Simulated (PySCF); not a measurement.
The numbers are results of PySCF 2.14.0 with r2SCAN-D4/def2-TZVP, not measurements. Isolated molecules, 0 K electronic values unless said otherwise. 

Reference species (SMILES): `C[CH+]C#N` (not the most basic site) (charge +1, multiplicity 1).

```yaml
S1 oscillator strength: 0.000
LUMO: -12.09 eV
```

Changed species: `C(#[NH+])C=C` (proton added at N4; the reference has proton added at C1).

Predict the effect on the S1 oscillator strength and LUMO.

the S1 oscillator strength is nearly the same; the LUMO goes up by 3.42 eV, to -8.67 eV.
